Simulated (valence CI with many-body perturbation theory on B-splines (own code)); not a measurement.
The numbers below are computed, except where a source is named.
## Sensitivity of CI+MBPT for Cn63+

Method: configuration interaction combined with many-body perturbation theory (CI+MBPT): three valence electrons over a frozen Dirac-Fock core [Kr] 4d10, radial functions for each j: 5 s, 5 p, 5 d, 5 f, 2 g, with the one-electron correlation potential Σ1, the two-electron term Σ2, the three-electron term Σ3, Breit, model QED; selected CI, second order for the rest (own B-spline code, finite nucleus).

No measured spectrum was set against this ion. As an estimate, large intervals hold to a few tenths of a per cent, small ones and those within an open d or f shell to about a per cent. Only levels of the ground parity were solved; by the run's estimate the other parity begins above the list, which can be wrong where configurations are misplaced. The start configuration was taken from a lighter ion of the sequence.

The reference run has the lowest level (4f5/2^3) J=9/2 and an ionisation energy of 4156.32 eV. Its largest variational space holds 2299 state functions.

Levels are named by their leading jj configuration (3d3/2^4 stands for four electrons in 3d with j = 3/2), which in mixed levels can hold well under half, so a name can repeat and another be missing. Letters in brackets count levels of one name in rising energy.

Changed runs:
A. cutoff of virtual states (hartree) 25088 → 242000
B. Davidson tolerance 2e-05 → 0.001; natural orbitals for correlation on → off
C. highest l with Σ1, explicit Σ2 and valence Breit (higher l get mean screening factors) 3 → 2
D. cutoff of virtual states (hartree) 25088 → 242 (bad on purpose)

Excitation energies of the reference run in cm⁻¹, and shifts in cm⁻¹:

| Level | Reference | A | B | C | D |
| --- | --- | --- | --- | --- | --- |
| (4f5/2^3) J=3/2 | 83021 | 0 | +577 | -3449 | +60 |
| (4f5/2^3) J=5/2 | 137602 | 0 | +1065 | -5213 | +105 |
| (4f5/2^2 4f7/2) J=11/2 [a] | 341682 | 0 | -191 | -3054 | -370 |
| (4f5/2^2 4f7/2) J=9/2 [a] | 382432 | 0 | +114 | -4403 | -332 |
| (4f5/2^2 4f7/2) J=13/2 | 414496 | 0 | -40 | +938 | -253 |
| (4f5/2^2 4f7/2) J=5/2 [a] | 416084 | 0 | +310 | -7664 | -306 |
| (4f5/2^2 4f7/2) J=7/2 [a] | 419380 | 0 | +338 | -5840 | -302 |
| (4f5/2^2 4f7/2) J=3/2 [a] | 419753 | 0 | +347 | -8503 | -315 |
| (4f5/2^2 4f7/2) J=15/2 | 451015 | 0 | -29 | +4211 | -164 |
| (4f5/2^2 4f7/2) J=7/2 [b] | 459813 | 0 | +596 | -8130 | -265 |
| (4f5/2^2 4f7/2) J=5/2 [b] | 480547 | 0 | +716 | -9099 | -219 |
| (4f5/2^2 4f7/2) J=1/2 | 481303 | 0 | +711 | -7724 | -229 |
| Ionisation energy (eV) | 4156.32 | 0 | -0.09 | -4.03 | -0.64 |

No effect on these energies: A.

Time and hardware: 5 timed runs behind this took 39 to 74 s of wall time each (median 64 s), on one thread of Arm Neoverse N1. The hosts were shared with other jobs, which can slow a run.
